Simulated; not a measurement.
The numbers below are computed, except where a source is named.
Species: the mendelevium ion Md3+. Configuration: [Rn] 5f12.

Code: a radial shooting solver on a logarithmic mesh with Libxc functionals. Model: scalar-relativistic Kohn-Sham, BLYP, spin-polarised, spherical densities, finite nucleus; open shells are filled with parallel spins first (spin-orbit coupling, left out, can overturn this in heavy ions); Fermi nuclear charge, rms radius 5.89 fm (estimated from 0.836 A^(1/3) + 0.57 fm).

Energy parts (eV):
part                       energy
total                  -968945.36
kinetic                1190536.66
electron-nucleus      -2497132.74
Hartree                 352923.54
exchange-correlation    -15272.82

Orbitals (lengths in bohr, moments of r in powers of bohr; <r^-3> diverges for s and p1/2):
orbital  occ.  eigenvalue (eV)      <r^2>      <r>  <r^-3>
1s down     1        -146252.0  0.0001987  0.01181       -
1s up       1        -146252.0  0.0001987  0.01181       -
2s up       1        -28403.31   0.002930  0.04950       -
2s down     1        -28403.30   0.002930  0.04950       -
2p up       3        -22731.01   0.002774  0.04750   71470
2p down     3        -22731.00   0.002774  0.04750   71470
3s up       1        -7400.212    0.01883   0.1281       -
3s down     1        -7399.903    0.01883   0.1281       -
3p up       3        -5858.337    0.02105   0.1346   17990
3p down     3        -5858.006    0.02105   0.1346   18000
3d up       5        -4708.355    0.01770   0.1231    1817
3d down     5        -4708.092    0.01770   0.1231    1817
4s up       1        -2004.369    0.08520   0.2748       -
4s down     1        -2004.171    0.08520   0.2748       -
4p up       3        -1502.704     0.1023   0.3003    4969
4p down     3        -1502.541     0.1023   0.3003    4968
4d up       5        -1064.553     0.1106   0.3102   465.6
4d down     5        -1064.370     0.1105   0.3102   465.5
4f up       7        -624.3087     0.1041   0.2995   107.7
4f down     7        -624.0150     0.1040   0.2995   107.7
5s up       1        -485.6152     0.3455   0.5560       -
5s down     1        -484.7089     0.3451   0.5556       -
5p up       3        -324.1450     0.4479   0.6317    1295
5p down     3        -323.0027     0.4473   0.6313    1298
5d up       5        -173.3049     0.6017   0.7280   102.4
5d down     5        -172.0152     0.6013   0.7277   102.6
6s up       1         -91.9529      1.645    1.214       -
6s down     1         -90.9198      1.654    1.217       -
6p up       3         -54.0424      2.617    1.526   202.0
6p down     3         -53.3377      2.645    1.534   198.7
5f up       7         -36.1572      1.284    1.030   12.98
5f down     5         -34.9515      1.307    1.038   12.88

The highest occupied level is 5f down at -34.951 eV. Summed over all electrons, <r^2> = 47.71 bohr^2, which gives a Langevin (diamagnetic) susceptibility term of -37.8 x 10^-6 cm^3/mol. Spin moment in Bohr magnetons: 2.

Run time: the calculation behind this took 0.46 s (wall time) on one thread (processor not recorded).
